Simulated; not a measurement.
Coulomb parameter of the 6d shell of neutral darmstadtium in the model configuration [Rn] 5f14 6d9 7s1, as a second difference U = [E(n + 0.25) + E(n - 0.25) - 2 E(n)] / (0.25)^2 with all orbitals relaxed. "Bare": the charge of the atom changes with n. "Screened": the 7s shell takes up the change at fixed total charge, which measures U(6d,6d) + U(7s,7s) - 2 U(6d,7s). All-electron calculation, scalar-relativistic Kohn-Sham, PBEsol, spin-unpolarised, spherical densities, point nucleus. Program: a radial shooting solver on a logarithmic mesh with Libxc functionals.

case                      configuration  E - E(n) (eV)
start                 [Rn] 5f14 6d9 7s1          0.000
bare +0.25         [Rn] 5f14 6d9.25 7s1         -1.163
bare -0.25         [Rn] 5f14 6d8.75 7s1          1.704
screened +0.25  [Rn] 5f14 6d9.25 7s0.75          0.618
screened -0.25  [Rn] 5f14 6d8.75 7s1.25         -0.595

U(bare) = 8.658 eV, U(screened by 7s) = 0.369 eV, against the Slater integral F0(6d,6d) = 12.766 eV with frozen orbitals. The step up makes a negative ion, whose loosely bound charge lowers the bare value.

Time and hardware: 5 timed runs behind this needed 0.21 s of wall time each, on one thread (processor not recorded).
